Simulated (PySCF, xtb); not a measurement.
B(H)(Me)2(PH3) (C₂H₁₀BP), SMILES B(C)C.P (of its parts, which are bonded in the computed structure), neutral, multiplicity 1.

Harmonic wavenumbers (cm⁻¹) from GFN2-xTB (xtb 6.7.1) at its own minimum, in rising order: 112, 147, 158, 173, 191, 272, 379, 405, 471, 756, 791, 823, 872, 953, 985, 1019, 1075, 1095, 1104, 1128, 1395, 1404, 1515, 1521, 1524, 1529, 2336, 2365, 2371, 2412, 2976, 2981, 2988, 2991, 3032, 3036.

**Question.** What does PBE-D3(BJ)/def2-SVP run with PySCF 2.14.0 give at its own minimum? (Estimate from the structure and the level; the computed values follow.)

**Answer.** 147, 160, 174, 199, 229, 271, 418, 504, 510, 735, 743, 772, 845, 942, 953, 990, 1037, 1057, 1077, 1108, 1259, 1266, 1393, 1398, 1408, 1411, 2335, 2357, 2392, 2403, 2945, 2946, 3024, 3026, 3033, 3033. Paired by order, the mean absolute difference is 44 cm⁻¹ and the zero-point energies are 70.5 and 69.3 kcal/mol.
